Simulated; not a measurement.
Problem. Calculated with a radial shooting solver on a logarithmic mesh with Libxc functionals: scalar-relativistic Kohn-Sham, PBE, spin-unpolarised, spherical densities, finite nucleus; Fermi nuclear charge, rms radius of each element as measured or else 0.836 A^(1/3) + 0.57 fm. Response by self-consistent Sternheimer equations with the Hartree and adiabatic LDA kernel, the relativistic mass of each level held fixed and spin-orbit coupling left out. Estimate the static dipole polarisabilities of Sn4+ ([Kr] 4d10) and I7+ ([Kr] 4d10) and the C6 coefficients of the three pairs.

Solution. alpha = 2.421 and 1.059 bohr^3; C6 = 9.385 (Sn4+-Sn4+), 5.138 (Sn4+-I7+), 2.936 (I7+-I7+) hartree bohr^6.

Of two timed runs behind this, the shorter took 0.46 s of wall time and the longer 0.47 s, on one thread (processor not recorded).
